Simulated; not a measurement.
CH6BClOSi can be A, `C[SiH2]B(O)Cl`, or B, `CB(Cl)O[SiH3]`.

Computed with an electronic-structure code on PBE0-D4/def2-TZVP structures; ΔE is electronic, products minus reactants. CBS: MP2 limit from def2 TZ/QZ plus the TZ coupled-cluster correction, frozen cores. DFT in def2-TZVPP. One conformer a species, not always the lowest.

Which is lower in electronic energy at CCSD(T)/CBS, and by how much? (Estimate.)

The calculation gave: B, by 121.4 kJ/mol.

Give E(B) − E(A) in kJ/mol with PBE0-D4, B2PLYP, CCSD(T)/def2-TZVPP, r2SCAN-D4, HF/def2-TZVPP, PBE-D4, MP2/def2-TZVPP. (Best estimate.)

Computed: PBE0-D4 -107.2, B2PLYP -124.7, CCSD(T)/def2-TZVPP -120.8, r2SCAN-D4 -116.7, HF/def2-TZVPP -148.1, PBE-D4 -98.2, MP2/def2-TZVPP -126.6. None reverses the order clearly.

Largest T1 diagnostic: 0.013.

In def2-TZVPP, CCSD(T) changes the Hartree–Fock value by +27.2 kJ/mol (the triples alone add +3.9 kJ/mol) and MP2 changes it by +21.5 kJ/mol. From PBE to PBE0 (25 % exact exchange), in def2-TZVPP and without D4, E(B) − E(A) moves by −9.2 kJ/mol.

Wall times of runs on species here (11 atoms): PBE-D4/def2-TZVPP single point (2 runs), 2.1 to 2.9 s each; PBE0-D4/def2-TZVP vibrational analysis, 2.5 min. They ran on 4 threads of Arm Neoverse V2 (where recorded). Some hosts were shared with other jobs. The program was a development build.
